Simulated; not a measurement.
Correlation energies from several functionals, in hartree. Species: Cn [Rn] 5f14 6d10 7s2; As [Ar] 3d10 4s2 4p3; Mn [Ar] 3d5 4s2; Fr+ [Rn]; Mt4+ [Rn] 5f14 6d5. All-electron calculation, non-relativistic Kohn-Sham, r2SCAN, spin-polarised, spherical densities, point nucleus; meta-GGA in the generalised Kohn-Sham scheme. Program: a radial shooting solver on a logarithmic mesh with Libxc functionals. Every spin shell is full or empty, so the densities are truly spherical. Functionals are evaluated on that one density, not self-consistently.

functional	Cn	As	Mn	Fr+	Mt4+
PW92	-12.205	-2.9280	-2.0520	-9.0605	-11.601
VWN5	-12.251	-2.9421	-2.0620	-9.0963	-11.647
Wigner	-6.0871	-1.6711	-1.2113	-4.6570	-5.6427
PBE	-7.4228	-1.5601	-1.0429	-5.3635	-7.0181
PBEsol	-8.2435	-1.7862	-1.2051	-5.9951	-7.7956
LYP	-6.2575	-1.5569	-1.0837	-4.6944	-5.9021
P86	-8.2968	-1.7743	-1.1918	-6.0261	-7.8370
TPSS	-7.4180	-1.5628	-1.0472	-5.3611	-7.0106
r2SCAN	-7.4711	-1.5794	-1.0645	-5.3989	-7.0492
B95	-9.2850	-1.8599	-1.2334	-6.6685	-8.8038
Tao-Mo	-7.2939	-1.4880	-0.98309	-5.2448	-6.8955

Run times: 5 timed runs behind this took 0.27 to 0.53 s of wall time each (median 0.4 s), on one thread (processor not recorded).
